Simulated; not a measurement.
Reaction (redistribution): `NB(F)[SiH3]` + `ClBC1CO1` → `NB(F)[SiH2]Cl` + `BC1CO1`

Calculated with an electronic-structure code (gas phase, PBE0-D4/def2-TZVP geometries, no zero-point term in ΔE). CCSD(T)/CBS adds triple-zeta CCSD(T) − MP2 to the extrapolated MP2 energy (def2 sets, frozen cores). DFT in def2-TZVPP. B3LYP here is the variant with VWN-RPA as its local correlation; programs differ in this. Each species was taken in one conformer, which may not be the lowest.

| level | ΔE (kJ/mol) |
| --- | --- |
| PBE-D4 | 6.1 |
| B3LYP-D4 | -0.4 |
| ωB97X-V | -0.2 |
| B2PLYP | 0.5 |
| PBE0 | 2.7 |
| CCSD(T)/def2-TZVPP | 4.4 |
| SCS-MP2/def2-QZVPP | -3.2 |
| HF/CBS(def2) | -9.9 |

(1) What does CCSD(T)/CBS give? (Estimate.)

Largest T1 diagnostic among the species: 0.013.

Answers

(1) Computed: -0.9 kJ/mol. The listed levels differ from it by 7.0, 0.5, 0.7, 1.4, 3.6, 5.3, -2.3, -9.0 kJ/mol.

From PBE to PBE0 (25 % exact exchange), in def2-TZVPP and without D4, ΔE moves by −3.7 kJ/mol. In def2-TZVPP, CCSD(T) changes the Hartree–Fock value by +13.3 kJ/mol (the triples alone add +2.3 kJ/mol) and MP2 changes it by +10.6 kJ/mol.

CCSD(T)/CBS has its own doubt, a few kJ/mol and more with outer-core shells, so smaller differences from it don't rank the levels.

Wall times of runs on species here (9 atoms): PBE-D4/def2-TZVPP single point (4 runs), 2 to 3.9 s each; CCSD(T)/def2-TZVPP single point (4 runs), 40 s to 2.8 min each. They ran on 2 to 4 threads of various AMD EPYC and Arm Neoverse processors. The hosts were shared, so the times are rough. The program was a development build.
